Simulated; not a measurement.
Species: Ds. Configuration: [Rn] 5f14 6d8 7s1 6f1 (a chosen configuration; the ground configuration is not known).

All-electron calculation, scalar-relativistic Kohn-Sham, MS2 meta-GGA, spin-polarised, spherical densities, finite nucleus; open shells are filled with parallel spins first (spin-orbit coupling, left out, can overturn this in heavy ions); meta-GGA in the generalised Kohn-Sham scheme; Fermi nuclear charge, rms radius 6.05 fm (estimated from 0.836 A^(1/3) + 0.57 fm). Program: a radial shooting solver on a logarithmic mesh with Libxc functionals.

Energy parts (eV):
| part | energy |
|---|---|
| total | -1215631.55 |
| kinetic | 1584044.01 |
| electron-nucleus | -3216905.46 |
| Hartree | 435079.74 |
| exchange-correlation | -17849.84 |

Orbitals (lengths in bohr, moments of r in powers of bohr; <r^-3> diverges for s and p1/2; r(max) is where P^2 peaks; r(90%) holds 90 % of the orbital's charge):
orbital,occ.,eigenvalue (eV),<r^-3>,r(max),r(90%)
1s up,1,-183020.0,-,0.005530,0.0193
1s down,1,-183020.0,-,0.005530,0.0193
2s up,1,-36943.04,-,0.03553,0.0674
2s down,1,-36942.99,-,0.03553,0.0674
2p up,3,-28111.59,106400,0.03264,0.0700
2p down,3,-28111.53,106400,0.03264,0.0700
3s up,1,-9855.507,-,0.1025,0.164
3s down,1,-9855.494,-,0.1025,0.164
3p up,3,-7490.955,27770,0.1105,0.180
3p down,3,-7490.934,27770,0.1105,0.180
3d up,5,-5997.549,2503,0.09154,0.171
3d down,5,-5997.499,2503,0.09154,0.171
4s up,1,-2789.100,-,0.2274,0.339
4s down,1,-2789.038,-,0.2274,0.339
4p up,3,-2023.131,7993,0.2529,0.381
4p down,3,-2023.082,7993,0.2529,0.381
4d up,5,-1453.261,678.1,0.2556,0.402
4d down,5,-1453.194,678.1,0.2556,0.402
4f up,7,-916.9951,158.8,0.2161,0.396
4f down,7,-916.9234,158.8,0.2161,0.396
5s up,1,-709.4744,-,0.4547,0.661
5s down,1,-709.3176,-,0.4547,0.661
5p up,3,-457.4828,2229,0.5186,0.766
5p down,3,-457.3536,2228,0.5186,0.766
5d up,5,-252.2518,166.1,0.5711,0.884
5d down,5,-252.1151,166.1,0.5712,0.884
5f up,7,-64.3361,27.17,0.6394,1.14
5f down,7,-64.0667,27.27,0.6392,1.14
6s up,1,-126.4151,-,0.9124,1.38
6s down,1,-125.8458,-,0.9116,1.37
6p up,3,-61.5354,411.9,1.110,1.76
6p down,3,-60.5052,417.5,1.107,1.75
6d up,5,-14.0773,16.08,1.481,2.78
6d down,3,-12.5041,16.41,1.470,2.79
6f up,1,-0.4472,0.0005167,16.25,23.5
7s up,1,-15.2491,-,2.160,3.56
7s down,0,-13.6136,-,2.160,3.63

The highest occupied level is 6f up at -0.447 eV. The configuration is held as typed, so some empty levels lie below it. Summed over all electrons, <r^2> = 384.7 bohr^2, which gives a Langevin (diamagnetic) susceptibility term of -305 x 10^-6 cm^3/mol. Spin moment in Bohr magnetons: 4. The density falls to 0.001 e/bohr^3 at r = 4.11 bohr. The spin density at the nucleus is 1404 e/bohr^3 (1s 4, 2s -4, 3s 3, 4s 8, 5s 4, 6s -72, 7s 1460).

The run behind this took 0.4 s on one thread (processor not recorded).
